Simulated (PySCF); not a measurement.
## Vibration and rotation of CmC

ωB97X constants of CmC, 2S+1 = 11, about 7.1 electrons in the 5f shell (Mulliken) (Cm ANO-RCC-VDZP, C ANO-RCC-VDZP; spin-free X2C with a Gaussian nucleus (PySCF 2.14); masses 247.0703 and 12.0000 u):

| Quantity | Value |
| --- | --- |
| ωe | 743.8 cm⁻¹ |
| ωexe | 2.38 cm⁻¹ |
| Be | 0.34859 cm⁻¹ |
| αe | 0.00147 cm⁻¹ |
| D (centrifugal) | 3.06e-07 cm⁻¹ |
| De to Cm (5f7 6d1 7s2) + C | 2.70 eV |

**Question.** Give the vibrational terms G(v) and spacings up to v = 6.

**Answer.** G(v) = ωe(v+½) − ωexe(v+½)².

| v | G(v) (cm⁻¹) | G(v) − G(v−1) | Bv (cm⁻¹) |
| --- | --- | --- | --- |
| 0 | 371 |  | 0.3479 |
| 1 | 1110 | 739 | 0.3464 |
| 2 | 1845 | 734 | 0.3449 |
| 3 | 2574 | 730 | 0.3434 |
| 4 | 3299 | 725 | 0.3420 |
| 5 | 4019 | 720 | 0.3405 |
| 6 | 4734 | 715 | 0.3390 |

These are scalar-relativistic numbers at best; spin–orbit coupling would shift them, the dissociation energy most. With d or f electrons several states lie close, and the lowest PBE0 determinant need not be the measured ground state.
